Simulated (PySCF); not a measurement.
C₂H₅BBrCl.
Atom-mapped SMILES: `[CH3:1][CH2:2][B:3]([Cl:4])[Br:5]` (hydrogens: H6, H7, H8 on C1; H9, H10 on C2)

Method: PySCF 2.14.0, PBE0-D3(BJ)/def2-SVP geometry optimisation, gas phase.

What internal coordinates does the optimisation give?

```
               bond  length (pm)
              C1–C2        152.2
              C2–B3        156.2
             B3–Cl4        175.0
             B3–Br5        191.8
C1–H6, C1–H7, C1–H8        110.0
      C2–H9, C2–H10        110.7
```

Bonds in one row agree within 1 pm and their mean is given. A selection of angles:
```
     angle  degrees
  C2–C1–H6    111.4
  H6–C1–H7    107.0
  C1–C2–B3    117.5
  C1–C2–H9    111.3
  B3–C2–H9    106.3
 H9–C2–H10    103.2
 C2–B3–Cl4    122.4
 C2–B3–Br5    119.8
Cl4–B3–Br5    117.8
```

Dihedral angles: C1–C2–B3–Cl4 1° (synperiplanar).

The 5 heavy atoms lie in one plane (0.007 Å rms). Of the pairs four or more bonds apart, Cl4···H6 is among the closest relative to their van der Waals radii: 3.08 Å, 104 % of the sum of Bondi's values. B3 (three-coordinate boron) is planar (angles 122.4°, 119.8° and 117.8°, sum 360.0°, 0.00 Å off the plane of its three neighbours).

Stationary, but not proved a minimum. One conformer, not necessarily the lowest.

On one thread of an Arm Neoverse V2, shared host, this took 23 s wall and 0.46 GiB of memory at its peak. These figures are those of the optimisation.
